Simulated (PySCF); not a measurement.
Species: ZrF4(en), C₂H₈F₄N₂Zr (singlet state).
SMILES: `[F][Zr]1([F])([F])([F])<-[NH2]CC[NH2]->1`

The closed-shell ground state was solved at several levels (PySCF, density fitting, gas phase). Geometry: PBE0-D3(BJ)/def2-SVP; no solvent, vibrations or thermal averaging. Atoms past krypton carry effective core potentials; spin–orbit coupling is left out.

```
                          level  basis functions  total energy (Eh)  HOMO (eV)  LUMO (eV)  gap (eV)  dipole (D)
PBE0/pcSseg-1 (def2-TZVP on Zr)              216          -636.7053      -9.20      -0.15      9.05        7.78
            CAM-B3LYP/def2-SVPD              270          -636.7357     -10.65       0.33     10.98        7.72
```

Question: Estimate the row for KT2/pcSseg-1 (def2-TZVP on Zr), a basis of 216 functions; the other rows only guide the guess.

Answer: Total energy -645.6871 Eh, HOMO -7.70 eV, LUMO -1.21 eV, gap 6.49 eV, dipole 7.53 D.

Question: Over all these levels, which gives the widest orbital gap and which the narrowest?

Answer: CAM-B3LYP/def2-SVPD (range-separated hybrid) has the widest, 10.98 eV, and KT2/pcSseg-1 (def2-TZVP on Zr) (GGA) the narrowest, 6.49 eV. Functional and basis both differ between the two, so the spread mixes both effects.

Question: How far do the dipole and the HOMO energy spread over the levels?

Answer: The dipole runs from 7.53 to 7.78 D (mean 7.68 D) and the HOMO from -10.65 to -7.70 eV.

Wall time of the runs with 17 atoms in the input: KT2/pcSseg-1 Zr:def2-TZVP NMR shielding, 67 s; PBE0/pcSseg-1 Zr:def2-TZVP NMR shielding, 73 s; TDDFT CAM-B3LYP/def2-SVPD, 3.7 min. They ran on one thread of Arm Neoverse V1. The times give a sense of scale, and aren't a controlled comparison. The hosts were shared with other jobs.
